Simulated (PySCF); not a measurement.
# Do core-level shifts follow atomic charges?

Compound: PhCHF2, C₇H₆F₂.
Bonds: F1–C2, C2–F3, C2–C4, C4–C5 (aromatic), C5–C6 (aromatic), C6–C7 (aromatic), C7–C8 (aromatic), C8–C9 (aromatic), C4–C9 (aromatic). Hydrogens: H10 on C2; H11 on C5; H12 on C6; H13 on C7; H14 on C8; H15 on C9.

Binding energies: delta-SCF UKS SCAN, pcX-2 on the ionised atom, pcseg-1 elsewhere, spin-free X2C in PySCF. Charges: PBE0/pcSseg-1 ground-state density, for the ionised atom.

```
atom                  environment  C 1s (eV)  Mulliken (e)  IAO (e)  Hirshfeld (e)  ESP (e)
  C5           aromatic CH carbon     290.57        +0.029   -0.136         -0.044   -0.150
  C7           aromatic CH carbon     290.58        -0.075   -0.141         -0.041   -0.118
  C6           aromatic CH carbon     290.59        -0.085   -0.144         -0.042   -0.142
  C4  substituted aromatic carbon     290.75        -0.360   -0.043         -0.028   +0.013
  C2                  CHF2 carbon     295.50        +0.622   +0.445         +0.145   +0.282
```

**Question.** Give the correlation coefficient and slope of binding energy on charge for each scheme.

**Answer.** Hirshfeld: r = 1.00, slope 26.4 eV per e; IAO: r = 0.99, slope 8.5 eV per e; ESP: r = 0.94, slope 11.3 eV per e; Mulliken: r = 0.90, slope 5.4 eV per e. On 5 points no scheme stands out.

**Question.** The point-charge model writes a binding energy as kq + V + constant, with V the potential of the other atoms' charges at the site. What does it give with the Hirshfeld charges?

**Answer.** V = Σ 14.40 eV Å × q/r over all other atoms: +0.21 eV at C5, +0.31 eV at C7, +0.28 eV at C6, +0.10 eV at C4, -1.88 eV at C2. Fitting binding energy − V to q gives k = 37.8 eV per e and leaves an rms residual of 0.10 eV, against 0.08 eV for the fit on q alone. The model has no term for differences in relaxation between sites.

Geometry: PBE0-D3(BJ)/def2-SVP, one conformer, isolated molecule.

Shape of the structure used: `[F:1][CH:2]([F:3])[c:4]1[cH:5][cH:6][cH:7][cH:8][cH:9]1`: F1–C2–C4–C5 -74°.

Time and hardware: of two timed runs behind this (inputs of 15 atoms), the shorter took 23 s of wall time and the longer 76 s, on one thread (processor not recorded). For example: PBE0/pcSseg-1 NMR shielding, 23 s.
